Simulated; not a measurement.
Species: Cm86+. Configuration: [Ne]. Calculated with a radial shooting solver on a logarithmic mesh with Libxc functionals: Dirac Kohn-Sham, relativistic LDA (MacDonald-Vosko exchange, VWN5 correlation), spin-unpolarised, spherical densities, finite nucleus; Fermi nuclear charge, rms radius 5.8153 fm.

Radial electron density D(r) = 4 pi r^2 rho(r):

r (bohr),D(r) (e/bohr)
0.0008291,21.42
0.0009127,24.23
0.001005,27.36
0.001097,30.52
0.001208,34.33
0.001329,38.52
0.001463,43.11
0.001598,47.68
0.001759,53.08
0.001936,58.90
0.002114,64.59
0.002327,71.17
0.002562,78.09
0.002797,84.69
0.003079,92.09
0.003389,99.60
0.003701,106.5
0.004074,113.8
0.004485,120.8
0.004897,126.8
0.00539,132.6
0.005934,137.4
0.006479,140.9
0.007132,143.4
0.007851,144.5
0.008573,144.1
0.009437,142.4
0.01039,139.2
0.01143,135.1
0.01249,130.6
0.01374,125.5
0.01513,120.9
0.01652,117.5
0.01819,115.4
0.02002,115.3
0.02186,117.3
0.02406,121.7
0.02649,127.8
0.02892,134.4
0.03184,141.5
0.03505,147.1
0.03827,149.8
0.04212,148.7
0.04637,142.9
0.05063,133.1
0.05574,118.2
0.06135,100.1
0.067,81.96
0.07375,62.38
0.08118,44.56
0.08936,29.71
0.09758,19.18
0.1074,10.99
0.1182,5.760
0.1291,2.923
0.1421,1.259
0.1564,0.4824
0.1708,0.1790
0.188,0.05313

D(r) has 2 maxima, at r = 0.00804, 0.0392 bohr, and minima at 0.0191 bohr, inside which lie 2.19 electrons.

The run behind this took 0.04 s of wall time on one thread (processor not recorded).
